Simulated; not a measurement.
All-electron atom: the boron ion B2+ in [He] 2s1 (the NIST ground configuration). All-electron calculation, Dirac Kohn-Sham, PBE, spin-unpolarised, spherical densities, point nucleus. Program: a radial shooting solver on a logarithmic mesh with Libxc functionals.

Normalised radial functions P(r) = r R(r) (large component), r in bohr:

```
   r/bohr * 1s1/2, o 2p1/2 (the largest magnitude, 1.57, reaches the edge; | marks zero, & curves that meet)
  0.03035 o                  *
  0.03367 o                    *
  0.03736 o                      *
  0.04113 o                        *
  0.04563 o                          *
  0.05023 o                            *
  0.05574 o                              *
  0.06185 |o                               *
  0.06808 |o                                  *
  0.07554 |o                                    *
  0.08315 |o                                      *
  0.09226 |o                                         *
   0.1024 |o                                           *
   0.1127 | o                                            *
    0.125 | o                                              *
   0.1376 | o                                                *
   0.1527 |  o                                                 *
   0.1681 |  o                                                  *
   0.1865 |   o                                                  *
    0.207 |    o                                                 *
   0.2278 |     o                                                *
   0.2528 |     o                                               *
   0.2783 |      o                                             *
   0.3088 |        o                                         *
   0.3426 |         o                                     *
   0.3771 |          o                                 *
   0.4185 |            o                            *
   0.4606 |             o                       *
   0.5111 |               o                *
   0.5626 |                o           *
   0.6243 |                  o     *
   0.6927 |                   *o
   0.7625 |               *     o
   0.8461 |            *          o
   0.9314 |         *              o
    1.033 |      *                  o
    1.147 |    *                     o
    1.262 |  *                       o
    1.401 | *                        o
    1.542 |*                        o
    1.711 |*                      o
    1.898 *                     o
    2.089 *                   o
    2.318 *                o
    2.552 *              o
    2.832 *           o
    3.117 *        o
    3.459 *      o
    3.838 *    o
    4.224 *  o
    4.687 * o
     5.16 *o
    5.725 *o
```

1s1/2: eigenvalue -211.17 eV, 0 radial nodes, <r> = 0.328 bohr, 90 % of the charge inside 0.590 bohr. 2p1/2 (empty): eigenvalue -25.495 eV, 0 radial nodes, <r> = 1.59 bohr, 90 % of the charge inside 2.58 bohr.

Run time: the run behind this took 0.03 s (wall time) on one thread (processor not recorded).
